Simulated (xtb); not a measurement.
xtb input (GFN-FF):

```bash
xtb mol.xyz --gfnff --opt tight --chrg 0 --uhf 2
```
mol.xyz:
```
3

Zr     0.03092102     0.00708016     0.03178002
H     -0.35990742    -1.72709983    -0.53389875
H     -0.87693353     1.44389343    -0.73730210
```

Output:

```
           -------------------------------------------------
          |                Calculation Setup                |
           -------------------------------------------------

          ==================== Thresholds ====================
          CN  :   150.00000
          rep :   500.00000
          disp:  2500.00000
          HB1 :   250.00000
          HB2 :   450.00000

          Pauling EN used:
          Z : 1  EN :  2.20
          Z :40  EN :  1.33
          electric field strengths (au): 0.000

           -------------------------------------------------
          |           Force Field Initialization            |
           -------------------------------------------------

          distances ...
          ----------------------------------------
          generating topology and atomic info file ...
          pair mat ...
          computing topology distances matrix with Floyd-Warshall algo ...
          making topology EEQ charges ...
          #fragments for EEQ constrain: 1
          ----------------------------------------
          generating topology and atomic info file ...
          pair mat ...
          computing topology distances matrix with Floyd-Warshall algo ...
          making topology EEQ charges ...
          #fragments for EEQ constrain: 1
          rings ...
          # BATM   0
          # H in HB   2

  atom   neighbors  erfCN metchar sp-hybrid imet pi  qest     coordinates
    1  Zr      2    1.88   0.14         1    2    0   0.307    0.058432    0.013380    0.060056
    2  H       1    0.95   0.01         0    0    0  -0.153   -0.680126   -3.263746   -1.008922
    3  H       1    0.95   0.01         0    0    0  -0.153   -1.657164    2.728563   -1.393299

          #atoms :   3
          #bonds :   2
          #angl  :   1
          #tors  :   0
          #nmol  :   1
          #optfrag :   1
           -------------------------------------------------
          |                   G F N - F F                   |
          |          A general generic force-field          |
          |                  Version 1.0.3                  |
           -------------------------------------------------
          Number of HB bonds (bound hydrogen)     0
          Number of HB bonds (unbound hydrogen)   0
          Number of XB bonds                      0

 E+G (total)                   0 d,  0 h,  0 min,  0.000 sec
 distance/D3 list               ...        0 min,  0.000 sec (  0.983%)
 non bonded repulsion           ...        0 min,  0.000 sec ( 22.073%)
[...]
     iter. time                 ...        0 min,  0.000 sec
 * total energy  :    -0.2351782 Eh     change       -0.2396850E-06 Eh
   gradient norm :     0.0000119 Eh/α   predicted    -0.1399961E-06 ( -41.59%)
   displ. norm   :     0.0014785 α      lambda       -0.4069662E-08
   maximum displ.:     0.0011069 α      in ANC's #1, #2, #3, ...

   *** GEOMETRY OPTIMIZATION CONVERGED AFTER 10 ITERATIONS ***

------------------------------------------------------------------------
 total energy gain   :        -0.0167458 Eh      -10.5081 kcal/mol
 total RMSD          :         0.8421255 a0        0.4456 Å
 total power (kW/mol):        -4.3966023 (step)********** (real)
------------------------------------------------------------------------

 ANCopt (total)                0 d,  0 h,  0 min,  0.001 sec
 optimizer setup                ...        0 min,  0.000 sec (  8.077%)
 model hessian                  ...        0 min,  0.000 sec ( 12.155%)
 ANC generation                 ...        0 min,  0.000 sec ( 13.699%)
 coordinate transformation      ...        0 min,  0.000 sec (  2.521%)
 single point calculation       ...        0 min,  0.000 sec ( 13.562%)
 optimization log               ...        0 min,  0.000 sec ( 11.960%)
 hessian update                 ...        0 min,  0.000 sec (  1.330%)
 rational function              ...        0 min,  0.000 sec ( 16.184%)

================
 final structure:
================
3
 xtb: 6.7.1 (edcfbbe)
Zr          -0.40154119711469       -0.09194269248225       -0.41269611523112
H           -0.13632919716945       -1.72264983655765       -0.30877030806236
H           -0.66804953571587        1.53846628903990       -0.51795440670652

 Bond Distances (Angstroems)
 ---------------------------
Zr1-H2=1.6554        Zr1-H3=1.6554        H2-Zr1=1.6554        H3-Zr1=1.6554
 Zr H  Rav=1.6554 sigma=0.0000  Rmin=1.6554  Rmax=1.6554     2

 selected bond angles (degree)
 --------------------
H3-Zr1-H2=179.93

 selected dihedral angles (degree)
 ---------------------------------

           -------------------------------------------------
          |                Final Singlepoint                |
           -------------------------------------------------
         :::::::::::::::::::::::::::::::::::::::::::::::::::::
         ::                     SUMMARY                     ::
         :::::::::::::::::::::::::::::::::::::::::::::::::::::
         :: total energy              -0.235178217986 Eh    ::
         :: gradient norm              0.000011933449 Eh/a0 ::
         ::.................................................::
         :: bond energy               -0.189242045360 Eh    ::
         :: angle energy               0.000000003202 Eh    ::
         :: torsion energy             0.000000000000 Eh    ::
         :: repulsion energy           0.002487881921 Eh    ::
         :: electrostat energy        -0.047852674331 Eh    ::
         :: dispersion energy         -0.000571383419 Eh    ::
         :: HB energy                  0.000000000000 Eh    ::
         :: XB energy                  0.000000000000 Eh    ::
         :: bonded atm energy          0.000000000000 Eh    ::
         :: external energy            0.000000000000 Eh    ::
         :: add. restraining           0.000000000000 Eh    ::
         :: total charge              -0.000000000000 e     ::
         :::::::::::::::::::::::::::::::::::::::::::::::::::::

           -------------------------------------------------
          |                Property Printout                |
           -------------------------------------------------

molecular dipole:
                 x           y           z       tot (Debye)
 q only:        0.000       0.000       0.000       0.002
           -------------------------------------------------
          |                Geometry Summary                 |
           -------------------------------------------------

      molecular mass/u    :       93.2395231
   center of mass at/Å    :       -0.4015552      -0.0919459      -0.4127106
  moments of inertia/u·Å² :        0.1747903E-05   0.5524203E+01   0.5524205E+01
rotational constants/cm⁻¹ :        0.9644489E+07   0.3051595E+01   0.3051594E+01

 * 2 selected distances

     #   Z          #   Z                                           value/Å
     1  40 Zr       2   1 H                                       1.6553985 (max)
     1  40 Zr       3   1 H                                       1.6553972 (min)

 * 1 distinct bonds (by element types)

   Z      Z             #   av. dist./Å        max./Å        min./Å
   1 H   40 Zr          2     1.6553979     1.6553985     1.6553972

optimized geometry written to: xtbopt.xyz

           -------------------------------------------------
          | TOTAL ENERGY               -0.235178217986 Eh   |
          | GRADIENT NORM               0.000011933449 Eh/α |
           -------------------------------------------------
########################################################################
[WARNING] Runtime exception occurred
-1- gfnff_setup: Could not read topology file.
########################################################################

------------------------------------------------------------------------
------------------------------------------------------------------------
 total:
 SCF:
 ANC optimizer:
Note: The following floating-point exceptions are signalling: IEEE_UNDERFLOW_FLAG IEEE_DENORMAL
normal termination of xtb
```
